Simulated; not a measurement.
One start relaxed at several levels (unnamed code in def2-TZVP with def2 ECPs; the program runs unrestricted): [LaF3]+, multiplicity 2.

```xyz
4

La    -0.0102     0.0256    -0.0013
F     -1.6632    -1.0225     0.0375
F      0.0231     1.7887    -0.7530
F      1.6503    -0.7918     0.7167
```
Charge +1, spin multiplicity 2.

Bonds are judged by distance (1.2 times the sum of covalent radii, 1.32 for bridging hydrogen, 1.5 where pieces are held stiffly; atoms across a flat four-ring of two O, N, S or halogen bridges, and doubly bridged s-block atoms, are not joined).

The multiplicity alone is fixed; the levels may sit in different spatial states.

```
level                                                        first stationary point  lowering from it (kcal/mol)                                        final structure  point group  F–La bonds (Å)  lowest mode (cm⁻¹)  rough cost (core-s, shared machine)
------------  ---------------------------------------------------------------------  ---------------------------  -----------------------------------------------------  -----------  --------------  ------------------  -----------------------------------
PBE                                                                         minimum                          0.0  same bonds, planar with angles of 110°, 111° and 139°          C2v  2.153 to 2.162                  38                                  100
r2SCAN        very flat minimum (lowest mode 18 cm⁻¹; its symmetry is not resolved)                          0.0   same bonds, planar with angles of 99°, 130° and 130°          C2v  2.135 to 2.157                  18                                  300
B3LYP (VWN5)   very flat minimum (lowest mode 6 cm⁻¹; its symmetry is not resolved)                          0.0  same bonds, planar with angles of 100°, 126° and 134°           Cs  2.138 to 2.167                   6                                  200
PBE0                    not proven a minimum (small imaginary modes left: 14i cm⁻¹)                          0.0   same bonds, planar with angles of 97°, 128° and 135°           Cs  2.105 to 2.150                 14i                                  200
```

No other multiplicity that converged ends lower. Spin–orbit coupling is left out, which matters for heavy atoms.
PBE: At the end point <S²> = 0.75.
r2SCAN, B3LYP (VWN5), PBE0: At the end point <S²> = 0.76.
